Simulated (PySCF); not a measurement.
All values below come from PySCF with PBE-D3(BJ)/def2-TZVP // BP86-D3(BJ)/def2-SVP. Gas-phase values, no solvent. One relaxed conformer stands for a flexible species; it need not be the lowest. 

Reference species: [Zr(OCH3)4] (neutral, multiplicity 1).

```json
{
 "HOMO": "-6.01 eV",
 "mean_distance_from_the_central_atom_to_its_bonded_neighbours": "1.945 Å"
}
```

Changed species: [Zr(OCH3)2(H)2] (2 of 4 OCH3 replaced by H; the reference has 0 of 4 OCH3 replaced by H).

Task: Give the shifts of the HOMO and mean distance from the central atom to its bonded neighbours.

Result: the HOMO falls by 0.09 eV, to -6.10 eV; the mean distance from the central atom to its bonded neighbours decreases by 0.045 Å, to 1.900 Å.
